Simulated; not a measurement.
Results at the PBE0-D4/def2-TZVP geometry: HOMO energy (ωB97M-V/def2-TZVPP) -11.05 eV; LUMO energy (PBE0/def2-TZVPP) -0.66 eV; size of the dipole moment (PBE/def2-TZVPP) 1.28 D.

Each molecule was computed in one conformer, which needn't be the lowest.

(1) Which molecule gave them?
A. `C=[CH][Al]([CH]=C)[CH]=C`
B. `[OH][Al]([OH])[O][SiH3]`
C. `C[CH2][AlH][CH3]`
D. `C[NH][Al]([CH3])[F]`

## Answers

(1) B. The others give `C[CH2][AlH][CH3]`: -9.52, -0.83, 0.66; `C=[CH][Al]([CH]=C)[CH]=C`: -9.99, -1.51, 0.00; `C[NH][Al]([CH3])[F]`: -9.19, 0.06, 2.01.

Wall-clock times of runs on species here: PBE0-D4/def2-TZVP vibrational analysis (2 runs), 57 s to 2 min each. They ran on 4 threads of AMD EPYC 9R45 or Intel Xeon at 2.8 GHz. Shared hosts; development build.
